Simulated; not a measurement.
Values are calculated unless marked as measured or tabulated.
Minus the highest occupied eigenvalue as an estimate of the ionisation energy, No40+ to No59+. The LB94 potential has the -1/r tail that LDA and GGA lack but no energy functional. Code: a radial shooting solver on a logarithmic mesh with Libxc functionals. Model: non-relativistic Kohn-Sham, LB94 model potential, spin-polarised, spherical densities, point nucleus; open shells are filled with parallel spins first (spin-orbit coupling, left out, can overturn this in heavy ions); relativity is left out, which matters for an element this heavy.

[
 {"species": "No40+", "configuration": "[Kr] 4d10 4f14 5s2", "HOMO": "5s", "-e(HOMO) (eV)": "1513.4", "<r> (bohr)": "0.567", "IE, NIST (eV)": "1680", "kind": "theory"},
 {"species": "No41+", "configuration": "[Kr] 4d10 4f14 5s1", "HOMO": "5s up", "-e(HOMO) (eV)": "1555.5", "<r> (bohr)": "0.564", "IE, NIST (eV)": "1730", "kind": "theory"},
 {"species": "No42+", "configuration": "[Kr] 4d10 4f14", "HOMO": "4f", "-e(HOMO) (eV)": "2110.4", "<r> (bohr)": "0.280", "IE, NIST (eV)": "1920", "kind": "theory"},
 {"species": "No43+", "configuration": "[Kr] 4d10 4f13", "HOMO": "4f down", "-e(HOMO) (eV)": "2187.9", "<r> (bohr)": "0.277", "IE, NIST (eV)": "2010", "kind": "theory"},
 {"species": "No44+", "configuration": "[Kr] 4d10 4f12", "HOMO": "4f down", "-e(HOMO) (eV)": "2266.3", "<r> (bohr)": "0.275", "IE, NIST (eV)": "2110", "kind": "theory"},
 {"species": "No45+", "configuration": "[Kr] 4d10 4f11", "HOMO": "4f down", "-e(HOMO) (eV)": "2345.7", "<r> (bohr)": "0.273", "IE, NIST (eV)": "2200", "kind": "theory"},
 {"species": "No46+", "configuration": "[Kr] 4d10 4f10", "HOMO": "4f down", "-e(HOMO) (eV)": "2426.1", "<r> (bohr)": "0.270", "IE, NIST (eV)": "2290", "kind": "theory"},
 {"species": "No47+", "configuration": "[Kr] 4d10 4f9", "HOMO": "4f down", "-e(HOMO) (eV)": "2507.3", "<r> (bohr)": "0.268", "IE, NIST (eV)": "2380", "kind": "theory"},
 {"species": "No48+", "configuration": "[Kr] 4d10 4f8", "HOMO": "4f down", "-e(HOMO) (eV)": "2589.5", "<r> (bohr)": "0.266", "IE, NIST (eV)": "2470", "kind": "theory"},
 {"species": "No49+", "configuration": "[Kr] 4d10 4f7", "HOMO": "4f up", "-e(HOMO) (eV)": "2687.9", "<r> (bohr)": "0.264", "IE, NIST (eV)": "2570", "kind": "theory"},
 {"species": "No50+", "configuration": "[Kr] 4d10 4f6", "HOMO": "4f up", "-e(HOMO) (eV)": "2772.6", "<r> (bohr)": "0.262", "IE, NIST (eV)": "2680", "kind": "theory"},
 {"species": "No51+", "configuration": "[Kr] 4d10 4f5", "HOMO": "4f up", "-e(HOMO) (eV)": "2858.3", "<r> (bohr)": "0.260", "IE, NIST (eV)": "2760", "kind": "theory"},
 {"species": "No52+", "configuration": "[Kr] 4d10 4f4", "HOMO": "4f up", "-e(HOMO) (eV)": "2944.9", "<r> (bohr)": "0.258", "IE, NIST (eV)": "2860", "kind": "theory"},
 {"species": "No53+", "configuration": "[Kr] 4d10 4f3", "HOMO": "4f up", "-e(HOMO) (eV)": "3032.4", "<r> (bohr)": "0.256", "IE, NIST (eV)": "2950", "kind": "theory"},
 {"species": "No54+", "configuration": "[Kr] 4d10 4f2", "HOMO": "4f up", "-e(HOMO) (eV)": "3120.8", "<r> (bohr)": "0.254", "IE, NIST (eV)": "3050", "kind": "theory"},
 {"species": "No55+", "configuration": "[Kr] 4d10 4f1", "HOMO": "4f up", "-e(HOMO) (eV)": "3210.1", "<r> (bohr)": "0.252", "IE, NIST (eV)": "3140", "kind": "theory"},
 {"species": "No56+", "configuration": "[Kr] 4d10", "HOMO": "4d", "-e(HOMO) (eV)": "3630.7", "<r> (bohr)": "0.279", "IE, NIST (eV)": "3627", "kind": "theory"},
 {"species": "No57+", "configuration": "[Kr] 4d9", "HOMO": "4d down", "-e(HOMO) (eV)": "3712.4", "<r> (bohr)": "0.278", "IE, NIST (eV)": "3705", "kind": "theory"},
 {"species": "No58+", "configuration": "[Kr] 4d8", "HOMO": "4d down", "-e(HOMO) (eV)": "3794.5", "<r> (bohr)": "0.276", "IE, NIST (eV)": "3790", "kind": "theory"},
 {"species": "No59+", "configuration": "[Kr] 4d7", "HOMO": "4d down", "-e(HOMO) (eV)": "3877.2", "<r> (bohr)": "0.275", "IE, NIST (eV)": "3878", "kind": "theory"}
]

Reference values: NIST Atomic Spectra Database (exp. = measured, semi-emp. = semi-empirical, theory = theoretical value adopted there). Relativity is left out here, which matters for elements this heavy. Open shells are spherical and high-spin; term and fine-structure splittings are not resolved. For the highly charged ions the gap to NIST does not measure LB94 alone. Relativity, which these runs lack, binds the s electron of No41+ more strongly by about 43 eV (Dirac minus Schroedinger energy of a one-electron ion with the same level; inner penetration adds to it), while NIST minus -e(HOMO) is 174.46 eV. Steps in the NIST column where removal passes from j = l + 1/2 to j = l - 1/2 have no counterpart in these runs.

Cost: 20 timed runs behind this took 0.13 to 0.2 s of wall time each (median 0.16 s), on one thread (processor not recorded).
